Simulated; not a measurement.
Values are calculated unless marked as measured or tabulated.
Question: Code: a radial shooting solver on a logarithmic mesh with Libxc functionals. Model: scalar-relativistic Kohn-Sham, LB94 model potential, spin-polarised, spherical densities, finite nucleus; open shells are filled with parallel spins first (spin-orbit coupling, left out, can overturn this in heavy ions); Fermi nuclear charge, rms radius of each element as measured or else 0.836 A^(1/3) + 0.57 fm. Response by self-consistent Sternheimer equations with the Hartree and adiabatic LDA kernel, the relativistic mass of each level held fixed and spin-orbit coupling left out. For heavy and open-shell atoms this level of theory can miss by tens of per cent. Estimate the static dipole polarisabilities of Lr5+ ([Rn] 5f12) and Lr ([Rn] 5f14 7s2 7p1) and the C6 coefficients of the three pairs.

Answer: alpha = 3.885 and 164.1 bohr^3; C6 = 23.61 (Lr5+-Lr5+), 131.7 (Lr5+-Lr), 2243 (Lr-Lr) hartree bohr^6.

Of two timed runs behind this, the shorter took 2.4 s of wall time and the longer 6.4 s, on one thread (processor not recorded).
